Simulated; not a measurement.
The neptunium ion Np8+, 85 electrons, occupied as [Hg] 5f1 6p4. Method: scalar-relativistic Kohn-Sham, r2SCAN, spin-polarised, spherical densities, finite nucleus; open shells are filled with parallel spins first (spin-orbit coupling, left out, can overturn this in heavy ions); meta-GGA in the generalised Kohn-Sham scheme; Fermi nuclear charge, rms radius 5.7436 fm; computed with a radial shooting solver on a logarithmic mesh with Libxc functionals.

Radial electron density D(r) = 4 pi r^2 rho(r):

```
   r/bohr * D(r) (the largest magnitude, 183, reaches the edge; | marks zero)
0.0009576 |      *
 0.001106 |       *
 0.001277 |         *
 0.001475 |          *
 0.001703 |            *
 0.001967 |               *
 0.002272 |                 *
 0.002624 |                    *
  0.00303 |                       *
   0.0035 |                           *
 0.004042 |                              *
 0.004668 |                                 *
 0.005434 |                                    *
 0.006275 |                                      *
 0.007247 |                                       *
  0.00837 |                                       *
 0.009666 |                                       *
  0.01116 |                                      *
  0.01289 |                                    *
  0.01489 |                                   *
   0.0172 |                                  *
  0.01986 |                                   *
  0.02293 |                                      *
  0.02649 |                                           *
  0.03059 |                                                *
  0.03533 |                                                    *
   0.0408 |                                                      *
  0.04712 |                                                     *
  0.05441 |                                                 *
  0.06284 |                                             *
  0.07258 |                                          *
  0.08382 |                                            *
   0.0968 |                                                *
   0.1118 |                                                    *
   0.1291 |                                                   *
   0.1491 |                                            *
   0.1722 |                                    *
   0.1989 |                               *
   0.2297 |                                 *
   0.2652 |                                     *
   0.3063 |                                     *
   0.3538 |                               *
   0.4086 |                       *
   0.4718 |                *
   0.5493 |            *
   0.6344 |           *
   0.7326 |          *
   0.8461 |        *
   0.9771 |     *
    1.128 |   *
    1.303 |  *
    1.505 | *
    1.738 |*
    2.007 |*
    2.318 *
    2.677 *
    3.092 *
    3.571 *
    4.124 *
```

D(r) has 4 maxima, at r = 0.00837, 0.0418, 0.116, 0.287 bohr, and minima at 0.0169, 0.0737, 0.205 bohr, inside which lie 1.83, 10.85, 30.10 electrons.

Cost: the calculation behind this needed 0.36 s on one thread (processor not recorded).
